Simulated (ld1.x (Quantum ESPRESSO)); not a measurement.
## Which change was made? (U, TM)

U, norm-conserving Troullier–Martins (Kleinman–Bylander form), made with ld1.x (Quantum ESPRESSO) 7.5 (PBEsol, scalar-relativistic). Core [Xe] 4f14 5d10 6s2, reference 5f3 6p6 6d1 7s2 7p0. Waves: 6p (bound): rc 1.75 bohr; 6d (bound): rc 2.35 bohr; 5f (bound): rc 1.95 bohr; 7s (bound): rc 3.35 bohr. Local part: the s channel. Core correction: Bessel-smoothed model core, default radius (core density twice the valence density).

Cutoffs, loose and tight: the cutoffs (Ry, on a coarse ladder) from which the occupation-weighted sum of valence levels, in a spherical-Bessel basis at the reference potential, stays within 10 and 1 mRy of its value at 400 Ry. They do not see the model core or the augmentation charge, which bear on the density cutoff. Test errors are all-electron minus pseudo excitation energies from the reference, over the configurations 5f3 6p6 6d1 7s1 7p0; 5f3 6p6 6d1 7s0 7p0; 5f3 6p6 6d0 7s0 7p0; 5f4 6p6 6d0 7s1 7p0; 5f3 6p6 6d1 7s0 7p1; 5f2 6p6 6d2 7s2 7p0; 5f3 6p6 6d1 7s1 7p1; variants that change the core or the reference have their own tests. The largest error is taken over the tests solved by every variant that gives reliable tests at all: 5f3 6p6 6d0 7s0 7p0; 5f3 6p6 6d1 7s0 7p1; 5f3 6p6 6d1 7s1 7p0; 5f3 6p6 6d1 7s1 7p1.

The base gives: outcome: generated; cutoff, loose: 80 Ry; cutoff, tight: 90 Ry; bound ghosts: none; largest test error (meV): -499.

Task: After one change the result is: outcome: failed: run_pseudo: Errors in PS-KS equation. Which change was it?
A. core [Xe] 4f14 5d10, valence charge 14; reference 5f3 6s2 6p6 6d1 7s2 7p0; waves now 6s (bound): rc 0.65 bohr; 6p (bound): rc 1.70 bohr; 5f (bound): rc 1.35 bohr; 6d (bound): rc 2.80 bohr; local potential the d channel; core correction a·sin(br)/r model core inside 0.65 bohr
B. local potential the d channel
C. type RRKJ

Result: A. The others give: type RRKJ → outcome: failed: compute_phi: phi has nodes before r_c | local potential the d channel → outcome: generated; cutoff, loose: 80 Ry; cutoff, tight: 90 Ry; bound ghosts: s; largest test error (meV): -31.

Time and hardware: 4 timed runs behind this (2 unconverged or failed) lasted 0.16 to 2.9 s of wall time each, on one thread (processor not recorded).
